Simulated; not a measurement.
Name a neutral molecule of C, Se and H with zero-point energy (PBE0-D4/def2-TZVP) between 147 and 163 kJ/mol and size of the dipole moment (PBE/def2-TZVPP) between 2.75 and 3.05 D (PBE0-D4/def2-TZVP geometry).

`C=CC(=[Se])[SeH]` (149.8 kJ/mol, 3.02 D); `CC1=C[Se]1` (150.5 kJ/mol, 2.77 D). Other molecules can fit too; these were computed, each in one conformer that needn't be the lowest.

Wall-clock times of runs on species here: PBE0-D4/def2-TZVP vibrational analysis (2 runs), 2.5 to 3.8 min each. They ran on 2 to 4 threads of Arm Neoverse V1 or Intel Xeon Platinum 8259CL. Shared hosts; development build.
